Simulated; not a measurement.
Consider the ligand exchange at the Si–C bond: `[SiH3][CH2][SnH2][Cl]` + `C[SiH2][AlH][OH]` → `C[SiH2][AlH][O][SiH3]` + `[CH3][SnH2][Cl]`.

Calculated with an electronic-structure code (gas phase, PBE0-D4/def2-TZVP geometries, no zero-point term in ΔE). CCSD(T)/CBS adds triple-zeta CCSD(T) − MP2 to the extrapolated MP2 energy (def2 sets, frozen cores). Functionals use def2-TZVPP. B3LYP here is the variant with VWN-RPA as its local correlation; programs differ in this. def2 core potentials past Kr. For Sn outer-core shells are correlated without core-valence functions, which leaves a few kJ/mol of doubt a bond. Each species was taken in one conformer, which may not be the lowest.

(1) Is it downhill or uphill in electronic energy at CCSD(T)/CBS, and by how much? (Best estimate.)

(2) What do these levels give: PBE0-D4, ωB97X-V, ωB97M-V, B2PLYP, r2SCAN, PBE0, B3LYP, HF/def2-TZVPP, CCSD(T)/def2-TZVPP, HF/def2-QZVPP, MP2/def2-QZVPP, HF/CBS(def2)? (Best estimate.)

Largest T1 diagnostic among the species: 0.012.

Answers

(1) The program gave: Downhill: ΔE = -1.08 eV.

(2) The program gave: PBE0-D4 -1.02, ωB97X-V -1.10, ωB97M-V -1.08, B2PLYP -1.15, r2SCAN -1.09, PBE0 -1.04, B3LYP -1.17, HF/def2-TZVPP -1.36, CCSD(T)/def2-TZVPP -1.09, HF/def2-QZVPP -1.38, MP2/def2-QZVPP -1.08, HF/CBS(def2) -1.38 eV.

In def2-TZVPP, CCSD(T) changes the Hartree–Fock value by +0.27 eV (the triples alone add +0.04 eV) and MP2 changes it by +0.28 eV. From PBE to PBE0 (25 % exact exchange), in def2-TZVPP and without D4, ΔE moves by −0.05 eV. The D4 term adds +0.03 eV with B3LYP and +0.01 eV with PBE0; it sums over pairs of atoms, weighted by their polarisabilities, and B3LYP, whose exchange is more repulsive, gets the larger term.

Wall-clock times of runs on species here (8 to 14 atoms): PBE0-D4/def2-TZVPP single point (4 runs), 2.1 to 4.2 s each; wB97X-V/def2-TZVPP single point (4 runs), 6 to 11 s each; PBE0-D4/def2-TZVP relaxation (4 runs), 13 s to 2.2 min each; CCSD(T)/def2-TZVPP single point (4 runs), 31 s to 7.1 min each. They ran on 2 to 4 threads of Arm Neoverse V1 or Intel Xeon Platinum 8488C (where recorded). Some hosts were shared with other jobs. The program was a development build.
